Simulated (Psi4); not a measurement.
potassium atom (K), doublet.

The Psi4 input:
```
memory 2 GB

molecule mol {
0 2
  K     0.000000    0.000000    0.000000
}

set basis 6-311g**
set reference uks

energy('tpss')
print_variables()
```

What does this run give for the <S^2>, total energy, number of basis functions?


```
Quantity                          Value
-------------------------  ------------
<S^2>                             0.750
total energy               -599.9235 Eh
number of basis functions            39
```

These values belong to the state on which the SCF converged, which isn't shown to be the lowest.
